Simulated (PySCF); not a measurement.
Several orderings of computed values.

Each SMILES stands for a single optimised conformer of the isolated species, non-relativistic unless stated. Electronic properties by PySCF.

Dipoles, sizes and rotational constants follow the conformer. The torsions of the flexible species, by atom-mapped SMILES:
- `[CH2:1][CH2:2][C:3](=[O:4])[C:5](=[O:6])[CH:7]1[CH2:8][CH2:9]1`: C1–C2–C3–O4 -5°, C2–C3–C5–O6 -27°, C3–C5–C7–C8 154°
- `[F:1][CH:2]([F:3])[O:4][C@@H:5]1[CH:6][CH2:7][S:8]1`: F1–C2–O4–C5 71°, C2–O4–C5–C6 174°
- `[CH2-:1][C:2]([O:3][CH:4]([F:5])[F:6])[S@@:7]([CH3:8])=[O:9]`: C1–C2–O3–C4 -51°, C2–O3–C4–F5 113°, C1–C2–S7–C8 -145°
- `[CH2:1]=[CH:2][SiH2:3][SiH:4][PH2:5]`: C1–C2–Si3–Si4 -77°, C2–Si3–Si4–P5 -34°, H–P5–Si4–Si3 60°, H–P5–Si4–Si3 153°
- `[F:1][CH2:2][SiH2:3][Se:4][SiH3:5]`: F1–C2–Si3–Se4 -62°, C2–Si3–Se4–Si5 55°
- `[CH3:1][C:2](=[O:3])[SiH2:4][SeH:5]`: C1–C2–Si4–Se5 -179°, H–Se5–Si4–C2 -1°
- `[CH3:1][CH2:2][CH2:3][SiH2:4][C:5]([CH3:6])([CH3:7])[CH3:8]`: C1–C2–C3–Si4 180°, C2–C3–Si4–C5 180°, C3–Si4–C5–C6 61°
- `[CH3:1][O:2][CH2:3][SiH2:4][B:5]([F:6])[F:7]`: C1–O2–C3–Si4 179°, O2–C3–Si4–B5 -46°, C3–Si4–B5–F6 122°

The conformers of `[SiH3]CP1CCSCC1` and `C[N+]1(C)[AlH2-][CH2]C[C@@H]1O[SiH3]` aren't listed.

Problem. Rank by smallest rotational constant, highest first (GFN2-xTB).
A. `C=C[SiH2][SiH]P` [radical]
B. `[CH2]CC(=O)C(=O)C1CC1` [radical]
C. `[CH2-][C](OC(F)F)[S@@](C)=O` [radical]
D. `C(F)(O[C@@H]1[CH]CS1)F` [radical]

Solution. A (1.075 GHz), D (0.899 GHz), B (0.830 GHz), C (0.718 GHz).

Problem. By how much do the two ends of that ranking differ?

Solution. By 0.357 GHz, between `C=C[SiH2][SiH]P` [doublet state] and `[CH2-][C](OC(F)F)[S@@](C)=O` [charge -1 and doublet state].

Problem. Rank by electronic spatial extent ⟨r²⟩ about the centre of nuclear charge, highest first (CAM-B3LYP/def2-SVPD at PBE0-D3(BJ)/def2-SVP geometries).
A. `FC[SiH2][Se][SiH3]`
B. `[SiH2](COC)B(F)F`
C. `CCC[SiH2]C(C)(C)C`
D. `CC(=O)[SiH2][SeH]`

Solution. C (1904 bohr²), A (1151 bohr²), B (1140 bohr²), D (1080 bohr²).

Problem. By how much do the two ends of that ranking differ?

Solution. By 824 bohr², between `CCC[SiH2]C(C)(C)C` and `CC(=O)[SiH2][SeH]`.

Problem. Rank by vertical ionisation energy, lowest first (ΔSCF CAM-B3LYP/def2-SVPD at PBE0-D3(BJ)/def2-SVP geometries).
A. `CC(=O)[SiH2][SeH]`
B. `FC[SiH2][Se][SiH3]`
C. `COC[SiH2]B(F)F`
D. `[SiH3]CP1CCSCC1`
E. `CCC[SiH2]C(C)(C)C`

Solution. D (8.45 eV), B (9.03 eV), A (9.22 eV), E (9.48 eV), C (10.23 eV).

Problem. By how much do the two ends of that ranking differ?

Solution. By 1.78 eV, between `COC[SiH2]B(F)F` and `[SiH3]CP1CCSCC1`.

Problem. Rank by static isotropic polarisability, highest first (CAM-B3LYP/def2-SVPD at PBE0-D3(BJ)/def2-SVP geometries).
A. `C[N+]1(C)[AlH2-][CH2]C[C@@H]1O[SiH3]`
B. `[SiH3]CP1CCSCC1`
C. `COC[SiH2]B(F)F`
D. `FC[SiH2][Se][SiH3]`
E. `[H][Ge]([H])([c]1ccccc1)[c]1ccccc1`
F. `CCC[SiH2]C(C)(C)C`

Solution. E (165.8 au), B (131.2 au), A (124.1 au), F (114.8 au), D (97.0 au), C (72.1 au).

Problem. Give the two extremes of that set as polarisability volumes in Å³.

Solution. `COC[SiH2]B(F)F`: 10.69 Å³; `[H][Ge]([H])([c]1ccccc1)[c]1ccccc1`: 24.57 Å³.

Problem. Rank by dipole moment, lowest first (CAM-B3LYP/def2-SVPD at PBE0-D3(BJ)/def2-SVP geometries).
A. `CC(=O)[SiH2][SeH]`
B. `FC[SiH2][Se][SiH3]`
C. `COC[SiH2]B(F)F`
D. `C([SiH2]C(C)(C)C)CC`

Solution. D (0.68 D), B (1.55 D), C (2.46 D), A (3.05 D).

Problem. Rank by lowest singlet excitation, highest first (TDDFT CAM-B3LYP/def2-SVPD at PBE0-D3(BJ)/def2-SVP geometries).
A. `C[N+]1(C)[AlH2-][CH2]C[C@@H]1O[SiH3]`
B. `CCC[SiH2]C(C)(C)C`
C. `[SiH3]CP1CCSCC1`
D. `CC(=O)[SiH2][SeH]`
E. `[H][Ge]([H])([c]1ccccc1)[c]1ccccc1`

Solution. B (7.42 eV), A (6.54 eV), C (5.54 eV), E (5.37 eV), D (3.74 eV).

Problem. By how much do the two ends of that ranking differ?

Solution. By 3.68 eV, between `CCC[SiH2]C(C)(C)C` and `CC(=O)[SiH2][SeH]`.

Cost: 11 timed runs behind this (inputs of 11 to 26 atoms) needed 60 s to 7 min of wall time each (median 2.1 min), on 1 to 2 threads of various AMD EPYC and Arm Neoverse processors. The hosts were shared with other jobs.
